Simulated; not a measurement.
The numbers below are computed, except where a source is named.
Valence configurations of Sg3+ (all share [Rn]). Code: a radial shooting solver on a logarithmic mesh with Libxc functionals. Model: Dirac Kohn-Sham, LDA (Slater exchange, Perdew-Wang correlation), spin-unpolarised, spherical densities, finite nucleus; open shells fill j = l - 1/2 first; Fermi nuclear charge, rms radius 5.97 fm (estimated from 0.836 A^(1/3) + 0.57 fm). Energies are relative to 5f14 6d3; eigenvalues in eV.

valence           E (eV)  e(5f5/2)  e(5f7/2)  e(6d3/2)  e(6d5/2)  e(7p1/2)
5f14 6d3           0.000   -58.628   -54.911   -30.153         -         -
5f14 6d2.5 7s0.5   0.204   -59.818   -56.098   -30.952         -         -
5f14 6d2 7s1       0.535   -61.025   -57.301   -31.755         -         -
5f14 6d2 7p1       7.528   -62.048   -58.323   -32.554         -   -24.557
5f13 6d3 7s1      28.089   -66.812   -62.967   -33.385         -         -
5f13 6d3 7p1      35.298   -67.818   -63.971   -34.181         -   -25.137
5f13 6d2 7s1 7p1  37.416   -70.343   -66.488   -35.836         -   -25.968
5f12 6d5          59.812   -70.539   -66.577   -33.509   -31.262         -
5f12 6d2 7s2 7p1  73.802   -78.886   -74.901   -39.187         -   -27.311
5f12 6d3 7p2      77.806   -77.201   -73.223   -38.227         -   -26.985

NIST lists [Rn] 5f14 6d3 as the ground configuration; this level of theory agrees among the configurations tried. The energies are those of spherical spin-averaged densities, not of single terms.

Cost: 10 timed runs behind this took 0.27 to 0.29 s of wall time each (median 0.28 s), on one thread (processor not recorded).
